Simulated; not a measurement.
## One elementary step

Start structure (C$_{3}$H$_{13}$NSi, closed shell), relaxed at PBE0-D4/def2-TZVP:

| atom | x (Å) | y (Å) | z (Å) |
| --- | --- | --- | --- |
| Si1 | -0.3937 | 0.1527 | -0.5600 |
| C2 | 0.2752 | -1.5938 | -0.5289 |
| C3 | -1.6196 | 0.3717 | -1.9615 |
| C4 | -1.1786 | 0.5815 | 1.0827 |
| H5 | 0.7462 | 1.0955 | -0.8042 |
| H6 | 3.3244 | -0.1521 | 1.6473 |
| N7 | 2.4374 | 0.3239 | 1.7575 |
| H8 | 0.7828 | -1.8469 | -1.4631 |
| H9 | -0.5326 | -2.3159 | -0.3796 |
| H10 | 0.9856 | -1.7030 | 0.2942 |
| H11 | -1.9968 | 1.3967 | -2.0006 |
| H12 | -1.1604 | 0.1463 | -2.9274 |
| H13 | -2.4768 | -0.2957 | -1.8347 |
| H14 | -0.4509 | 0.4472 | 1.8866 |
| H15 | -1.5319 | 1.6156 | 1.1019 |
| H16 | -2.0341 | -0.0690 | 1.2855 |
| H17 | 2.5539 | 1.0017 | 2.5008 |
| H18 | 2.2698 | 0.8438 | 0.9037 |

The step: C₃H₁₀Si (C[SiH](C)C) + NH₃ → C₂H₉NSi (C[SiH](C)N) + CH₄; bonds formed: Si1–N7, C2–H6; bonds broken: Si1–C2, H6–N7. Program: an electronic-structure code. Basis: def2-TZVPP and def2-QZVPP. Cores are frozen in the correlated methods. Extrapolation: Hartree–Fock as exp(−7.88 √X), correlation as X^−2.97. Energies below are by CCSD(T) at an estimated basis limit (MP2 extrapolated from triple and quadruple zeta, plus CCSD(T) − MP2 in triple zeta).

Question: What are the electronic barrier and the energy of the step, from the start structure to the end structure? (Judge from chemistry; the value comes from the calculation.)

Answer: The calculation gives: Barrier 2.386 eV; step energy -0.542 eV (downhill); reverse barrier, their difference, 2.928 eV. Barrier and step energy count from the start structure, the reverse barrier from the end structure.

The saddle point: One imaginary mode of 965i cm⁻¹.
```
  pair  start (Å)  saddle (Å)  end (Å)
Si1–N7       3.66        1.89     1.73
 C2–H6       4.01        1.59     1.09
Si1–C2       1.87        2.43     4.23
 H6–N7       1.01        1.14     2.73
```

Zero-point energy (harmonic, PBE0-D4): ZPE is 4.204 eV at the start and 4.128 eV at the saddle, so the barrier goes from 2.386 to 2.311 eV.

T1 diagnostic: at most 0.010.

For scale, one of the runs: CCSD(T)/def2-TZVPP, 348 basis functions, launched by `dft run in.yaml --threads 4 --pin off --events-out ev --progress --plain --max-ram 46080MiB --backend cuda --devices 0, --max-vram 37GiB`. Hardware: 4 CPU threads of an AMD EPYC 7R13 and a share of one NVIDIA H100, shared host. Wall time 6.5 s; peak host memory 0.89 GiB.
